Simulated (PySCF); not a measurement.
Job file and geometry (Å, from GFN2-xTB) of an NMR shielding run on SMILES C=C(F)[C@H]1CCC[N]1[GeH3], C$_{6}$H$_{12}$FGeN, GIAO PBE0/pcSseg-1 NMR shielding, non-relativistic, gas phase in PySCF 2.14.0, density-fitted response routines; density fitting, a coarse starting grid and PySCF grid level 2 are the driver's defaults:

```
$ OMP_NUM_THREADS=1 python probes_run.py task.json out

{"job": {"kind": "nmr", "xc": "PBE0", "basis": "pcSseg-1"}, "charge": 0, "multiplicity": 1}
C      2.623534    -0.702621    -0.366363
C      1.391621    -1.019438    -0.024392
F      0.899637    -2.226995    -0.434727
C      0.346126    -0.294720     0.781089
C      0.690102     1.170458     1.107960
C     -0.561897     1.951792     0.700125
C     -1.105992     1.091956    -0.435141
N     -0.926633    -0.246256     0.078751
Ge    -1.801795    -1.708687    -0.526160
H      3.081531     0.219502    -0.068150
H      3.218291    -1.377728    -0.956067
H      0.205549    -0.890438     1.697139
H      0.940635     1.301555     2.158607
H      1.533725     1.505218     0.506996
H     -1.281451     1.971808     1.518925
H     -0.339061     2.972544     0.396255
H     -2.161695     1.267385    -0.650364
H     -0.527038     1.273247    -1.354513
H     -1.341012    -2.268307    -1.844862
H     -3.217277    -1.237894    -0.679884
H     -1.675820    -2.735437     0.549009
```

Problem. What does the program print?

Solution. 
```
coarse grid: 78584 points
cycle   1  E = -2466.3506820945  dE =  5.630e-01  |g| = 9.996e-01  |ddm| = 4.275e+00
cycle   2  E = -2466.2854723340  dE =  6.521e-02  |g| = 1.124e+00  |ddm| = 1.191e+00
cycle   3  E = -2466.4463123258  dE = -1.608e-01  |g| = 1.666e-01  |ddm| = 7.881e-01
cycle   4  E = -2466.4515166769  dE = -5.204e-03  |g| = 6.262e-02  |ddm| = 1.682e-01
cycle   5  E = -2466.4521893424  dE = -6.727e-04  |g| = 9.783e-03  |ddm| = 5.543e-02
cycle   6  E = -2466.4522061626  dE = -1.682e-05  |g| = 3.777e-03  |ddm| = 1.036e-02
cycle   7  E = -2466.4522088419  dE = -2.679e-06  |g| = 9.553e-04  |ddm| = 3.342e-03
final grid: 167352 points
cycle   8  E = -2466.4521546581  dE =  9.994e-08  |g| = 1.535e-03  |ddm| = 3.867e-03
cycle   9  E = -2466.4521538461  dE =  8.120e-07  |g| = 2.540e-03  |ddm| = 3.395e-03
cycle  10  E = -2466.4521551057  dE = -1.260e-06  |g| = 1.502e-04  |ddm| = 2.095e-03
cycle  11  E = -2466.4521551099  dE = -4.241e-09  |g| = 2.674e-05  |ddm| = 1.270e-04
cycle  12  E = -2466.4521551101  dE = -1.537e-10  |g| = 9.423e-06  |ddm| = 3.910e-05
converged SCF energy = -2466.4521551101

GIAO shielding tensors (ppm)
atom      isotropic    diamagn.    paramagn.     s11        s22        s33       span
  0 C       94.072     257.332    -163.260     -2.016    115.161    169.070    171.087
  1 C        6.313     256.068    -249.755    -98.057     57.098     59.898    157.955
  2 F      254.607     479.383    -224.776    161.334    267.669    334.817    173.483
  3 C      124.476     245.908    -121.432     96.051    125.444    151.932     55.881
  4 C      155.910     251.393     -95.483    128.478    167.526    171.726     43.248
  5 C      154.135     248.883     -94.748    130.508    157.972    173.926     43.418
  6 C      134.147     244.849    -110.702    104.296    131.478    166.666     62.370
  7 N      230.441     333.174    -102.733    161.885    255.388    274.049    112.163
  8 Ge    1472.158    2755.911   -1283.754   1342.838   1417.610   1656.024    313.186
  9 H       27.227      32.398      -5.171     24.141     25.182     32.358      8.218
 10 H       26.778      28.986      -2.208     24.032     24.479     31.824      7.792
 11 H       27.685      31.320      -3.635     23.757     25.604     33.694      9.937
 12 H       29.559      30.583      -1.024     24.883     26.862     36.931     12.048
 13 H       30.114      33.445      -3.331     24.224     29.730     36.390     12.166
 14 H       29.930      30.517      -0.587     25.305     27.256     37.228     11.922
 15 H       29.941      29.748       0.193     25.103     26.902     37.819     12.716
 16 H       28.733      30.618      -1.884     22.969     28.063     35.168     12.199
 17 H       28.814      31.344      -2.530     23.791     26.794     35.856     12.065
 18 H       26.959      29.368      -2.409     19.668     22.762     38.446     18.778
 19 H       27.448      29.611      -2.164     19.875     23.317     39.150     19.275
 20 H       27.339      29.793      -2.454     20.908     22.950     38.159     17.251
```

Relativistic effects, spin–orbit coupling among them, are left out; they matter for Ge and for the light atoms bonded to it.

Size and cost of the density-fitted run: 237 basis functions, 86 s wall time on 1 thread of an Arm Neoverse V1, shared host; peak memory 1.2 GiB.
